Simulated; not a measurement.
Reactions of `CBCCCl`.

Isolated molecules relaxed with PBE0-D4/def2-TZVP; ΔE leaves out vibrations. CCSD(T)/CBS adds triple-zeta CCSD(T) − MP2 to the extrapolated MP2 energy (def2 sets, frozen cores). This one scheme is used for every species, atoms too. For atomizations the MP2-based limit and the directly extrapolated one differ by several kJ/mol either way, and by 10 to 25 for some Ge, Se and Sn compounds, so smaller differences from it don't rank the levels. Functionals use def2-TZVPP. No spin–orbit coupling; open shells (•) take unrestricted orbitals. Spin–orbit coupling would lower the free atoms: a little for B, C, Cl. def2 core potentials past Kr. Bonds to Br, Sn are less sure, by a few kJ/mol each and by 10 to 20 or more in all where they break to atoms, as the def2 sets lack core-valence functions. Scalar relativity is left out up to krypton. One conformer a species, not always the lowest. Close contacts that the SMILES don't draw, and that count in the energies: Cl···B 2.13 Å in `BC(Cl)CC`; Br···B 2.47 Å in `CBCBr`.

```json
{"reaction": "`CBCCCl` + `CC(=O)O` → `CBOC(C)=O` + `CCCl`", "r2SCAN-D4 (eV)": "-1.12", "PBE0-D4 (eV)": "-1.08", "ωB97X-V (eV)": "-1.13", "CCSD(T)/CBS(def2) (eV)": "-1.15"}
{"reaction": "`CBCCCl` + `[CH3][SnH]([F])[SH]` → `C[S][SnH]([CH3])[F]` + `BCCCl`", "r2SCAN-D4 (eV)": "0.77", "PBE0-D4 (eV)": "0.74", "ωB97X-V (eV)": "0.71", "CCSD(T)/CBS(def2) (eV)": "0.70"}
{"reaction": "`CBCCCl` → `BC(Cl)CC`", "r2SCAN-D4 (eV)": "0.40", "PBE0-D4 (eV)": "0.39", "ωB97X-V (eV)": "0.43", "CCSD(T)/CBS(def2) (eV)": "0.39"}
{"reaction": "`CBCCCl` + BH₃ → `BBCCCl` + CH₄", "r2SCAN-D4 (eV)": "-0.08", "PBE0-D4 (eV)": "-0.05", "ωB97X-V (eV)": "0.01", "CCSD(T)/CBS(def2) (eV)": "0.04"}
{"reaction": "`CBCCCl` + H₂ → `CCl` + `CBC`", "r2SCAN-D4 (eV)": "-0.59", "PBE0-D4 (eV)": "-0.60", "ωB97X-V (eV)": "-0.60", "CCSD(T)/CBS(def2) (eV)": "-0.58"}
{"reaction": "`CBCCCl` + `O=C(O)O` → `CBOC(=O)O` + `CCCl`", "r2SCAN-D4 (eV)": "-1.16", "PBE0-D4 (eV)": "-1.12", "ωB97X-V (eV)": "-1.17", "CCSD(T)/CBS(def2) (eV)": "-1.19"}
{"reaction": "`CBCCCl` → B• + 3 C• + Cl• + 8 H•", "r2SCAN-D4 (eV)": "50.98", "PBE0-D4 (eV)": "51.13", "ωB97X-V (eV)": "50.79", "CCSD(T)/CBS(def2) (eV)": "50.58"}
{"reaction": "`CBCCCl` + `C=N[SiH2]C` → `C=NBC` + `C[SiH2]CCCl`", "r2SCAN-D4 (eV)": "-0.75", "PBE0-D4 (eV)": "-0.74", "ωB97X-V (eV)": "-0.62", "CCSD(T)/CBS(def2) (eV)": "-0.63"}
{"reaction": "`CBCCCl` + `SC1O[SiH2]1` → `CSC1O[SiH2]1` + `BCCCl`", "r2SCAN-D4 (eV)": "0.58", "PBE0-D4 (eV)": "0.56", "ωB97X-V (eV)": "0.52", "CCSD(T)/CBS(def2) (eV)": "0.52"}
{"reaction": "`CBCCCl` + HBr → `CBCBr` + `CCl`", "r2SCAN-D4 (eV)": "0.09", "PBE0-D4 (eV)": "0.10", "ωB97X-V (eV)": "0.14", "CCSD(T)/CBS(def2) (eV)": "0.09"}
```

Largest T1 diagnostic: 0.015, for `SC1O[SiH2]1`.

Wall-clock times of runs on species here (2 to 14 atoms): PBE0-D4/def2-TZVPP single point (23 runs), 0.05 to 4.7 s each on 2 to 4 threads, plus one NVIDIA H100 GPU for one of the runs; wB97X-V/def2-TZVPP single point (23 runs), 0.15 to 10 s each on 2 to 4 threads, plus one NVIDIA H100 GPU for one of the runs; PBE0-D4/def2-TZVP relaxation (23 runs), 0.15 to 47 s each on 2 to 4 threads, plus one NVIDIA H100 GPU for one of the runs; PBE0-D4/def2-TZVP vibrational analysis (18 runs), 0.15 s to 2.9 min each on 2 to 4 threads, plus one NVIDIA H100 GPU for one of the runs. They ran on various AMD EPYC, Arm Neoverse and Intel Xeon processors (where recorded). Some hosts and some GPUs were shared with other jobs. The program was a development build.
